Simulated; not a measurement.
Geometry optimisation, UKS PBE-D4/STO-3G.

Input file:

```yaml
crystal:
  periodic: [false, false, false]
  atoms:
    - { symbol: C, position_ang: [-0.3298, -0.4068, 1.8661] }
    - { symbol: C, position_ang: [-0.2045, -0.6732, 0.3801] }
    - { symbol: C, position_ang: [1.157, -0.3551, -0.2367] }
    - { symbol: C, position_ang: [0.5436, 0.0637, -1.5288] }
    - { symbol: F, position_ang: [0.9716, 1.1224, -2.1934] }
    - { symbol: C, position_ang: [-0.7948, 0.3396, -0.6574] }
    - { symbol: O, position_ang: [-0.9513, 1.6883, -0.2057] }
    - { symbol: H, position_ang: [-1.3926, -0.4305, 2.1343] }
    - { symbol: H, position_ang: [0.1986, -1.0499, 2.5074] }
    - { symbol: H, position_ang: [-0.0376, 0.6503, 2.1269] }
    - { symbol: H, position_ang: [-0.5276, -1.7028, 0.1946] }
    - { symbol: H, position_ang: [1.8876, -1.2015, -0.2917] }
    - { symbol: H, position_ang: [1.6735, 0.4987, 0.2423] }
    - { symbol: H, position_ang: [0.2999, -0.7811, -2.1928] }
    - { symbol: H, position_ang: [-1.7213, -0.0468, -1.1185] }
    - { symbol: H, position_ang: [-0.7953, 2.2621, -0.9824] }
magnetization:
  spin_polarized: true
basis:
  gaussian: { orbitals: STO-3G }
hamiltonian:
  xc: pbe
  dispersion: d4
relax:
  f_tol: 0.02
  max_steps: 40
```

Run as:

```bash
$ dft run input.yaml --threads 2 --pin off --max-ram 3072MiB --backend cpu --events-out ev --progress --plain --runs-dir out
```

Q: Where does it end, and by what steps?

A: It converged. Limits of this set-up: minimal basis. After 14 steps the energy has fallen by 1.194 eV; F5 moved furthest, 0.85 Å.

```tsv
step	energy less start (eV)	largest force component (eV/Å)	accepted
0	0.0000	3.894	yes
1	-0.7898	0.896	yes
2	-0.8645	0.283	yes
3	-0.8843	0.163	yes
4	-0.9589	0.934	yes
5	-1.0726	0.995	yes
6	-1.0569	1.583	no
7	-1.1241	0.541	yes
8	-1.1644	0.157	yes
9	-1.1786	0.268	yes
10	-1.1865	0.229	yes
11	-1.1918	0.128	yes
12	-1.1931	0.060	yes
13	-1.1935	0.027	yes
14	-1.1937	0.014	yes
```

```xyz
16
Properties=species:S:1:pos:R:3
C -0.326 -0.132 1.849
C -0.233 -0.742 0.430
C 1.162 -0.608 -0.295
C 0.499 0.209 -1.475
F 0.856 1.595 -1.497
C -0.928 0.139 -0.735
O -1.333 1.486 -0.402
H -1.324 -0.323 2.286
H 0.441 -0.562 2.521
H -0.185 0.965 1.793
H -0.601 -1.789 0.429
H 1.622 -1.562 -0.618
H 1.910 -0.014 0.269
H 0.591 -0.225 -2.504
H -1.736 -0.418 -1.274
H -0.438 1.961 -0.734
```

Whether the end is a true minimum wasn't checked by a vibrational analysis.

The run took 79 s on 2 threads of Arm Neoverse N1, on a shared host, peak memory 0.16 GiB.
